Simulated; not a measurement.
`[CH3][Ga]([NH2])[NH2]` + NH₃ → `[NH2][Ga]([NH2])[NH2]` + CH₄  (ligand exchange at a Ga–C bond)

Gas-phase electronic energies from the program, PBE0-D4/def2-TZVP geometries. CCSD(T)/CBS adds triple-zeta CCSD(T) − MP2 to the extrapolated MP2 energy (def2 sets, frozen cores). This one scheme is used for every species. DFT in def2-TZVPP. For Ga outer-core shells are correlated without core-valence functions, which leaves a few kJ/mol of doubt a bond. Scalar relativity is left out up to krypton. Each species was taken in one conformer, which may not be the lowest.

**Question.** Is it downhill or uphill in electronic energy at CCSD(T)/CBS, and by how much? (An estimate is asked.)

**Answer.** Computed: Downhill: ΔE = -39.2 kJ/mol.

**Question.** What do these levels give: CAM-B3LYP-D4, PBE, CCSD(T)/def2-SVP, MP2/def2-TZVPP, CCSD/def2-TZVPP, HF/def2-QZVPP? (Best estimate.)

**Answer.** Computed: CAM-B3LYP-D4 -41.9, PBE -34.6, CCSD(T)/def2-SVP -47.7, MP2/def2-TZVPP -41.1, CCSD/def2-TZVPP -40.7, HF/def2-QZVPP -49.8 kJ/mol.

Largest T1 diagnostic among the species: 0.012.

At CCSD(T), def2-SVP lies −8.5 kJ/mol from the extrapolated value and def2-TZVPP −0.8 kJ/mol. Leaving LDA and LC-ωPBE aside and taking each functional with its dispersion term where it has one, the values, not all of them listed here, spread over 8.6 kJ/mol, from BHLYP-D4 to PBE-D4. From BLYP to BHLYP (50 % exact exchange), in def2-TZVPP and without D4, ΔE moves by −4.5 kJ/mol.

Wall-clock times of runs on species here (4 to 11 atoms): PBE0-D4/def2-TZVPP single point (4 runs), 0.25 to 2 s each; PBE0-D4/def2-TZVP vibrational analysis (4 runs), 1.7 s to 1.8 min each. They ran on 2 to 4 threads of AMD EPYC 7R13 (where recorded). Some hosts were shared with other jobs. The program was a development build.
